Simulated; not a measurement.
Reactions of CH₅BO, SMILES `BOC`.

Calculated with an electronic-structure code (gas phase, PBE0-D4/def2-TZVP geometries, no zero-point term in ΔE). CCSD(T)/CBS is the MP2 limit (def2-TZVPP, def2-QZVPP) plus CCSD(T) − MP2 in def2-TZVPP, frozen cores. This one scheme is used for every species, atoms too. DFT in def2-TZVPP. Open shells (•) are unrestricted, without spin–orbit coupling. Spin–orbit coupling would lower the free atoms: a little for Cl, F. Bonds to As, Ga are less sure, by a few kJ/mol each and by 10 to 20 or more in all where they break to atoms, as the def2 sets lack core-valence functions. Scalar relativity is left out up to krypton. Each species was taken in one conformer, which may not be the lowest.

```tsv
reaction	CCSD(T)/CBS(def2) (eV)
`BOC` + `CC(C)N` → `BCC(C)N` + CH₃OH	?
`BOC` + `[OH][Ga]([OH])[OH]` → `C[O][Ga]([OH])[OH]` + `BO`	0.14
`BOC` + `O[Si](O)(O)O` → `BO[Si](O)(O)O` + CH₃OH	0.23
`BOC` + `F[Si](F)(S)Cl` → `CS[Si](F)(F)Cl` + `BO`	-0.43
`BOC` + Cl• → `[BH]OC`• + HCl	0.17
`BOC` + `CSBCl` → `CBOC` + `SBCl`	-0.60
`BOC` + `C[SiH2]N[SiH3]` → `BN([SiH3])[SiH2]C` + CH₃OH	?
`BOC` + `[AsH3]` → `B[AsH2]` + CH₃OH	1.31
`BOC` + F• → `[BH]OC`• + H–F	-1.34
`BOC` + `[SiH3]`• → `[BH]OC`• + SiH₄	?
```

Task: Fill in the missing values. (Best estimate.)

Result: the program gave: `BOC` + `CC(C)N` → `BCC(C)N` + CH₃OH: +1.58 eV; `BOC` + `C[SiH2]N[SiH3]` → `BN([SiH3])[SiH2]C` + CH₃OH: +0.22 eV; `BOC` + `[SiH3]`• → `[BH]OC`• + SiH₄: +0.62 eV.

Largest T1 diagnostic: 0.015, for `[BH]OC`•.

Wall times of runs on species here (2 to 15 atoms): PBE0-D4/def2-TZVPP single point (23 runs), 0.15 to 5 s each on 2 to 4 threads, plus one NVIDIA H100 GPU for one of the runs; PBE0-D4/def2-TZVP vibrational analysis (21 runs), 1.2 s to 4.1 min each on 2 to 4 threads, plus one NVIDIA H100 GPU for one of the runs. They ran on various AMD EPYC, Arm Neoverse and Intel Xeon processors (where recorded). Some hosts and some GPUs were shared, so the times are rough. The program was a development build.
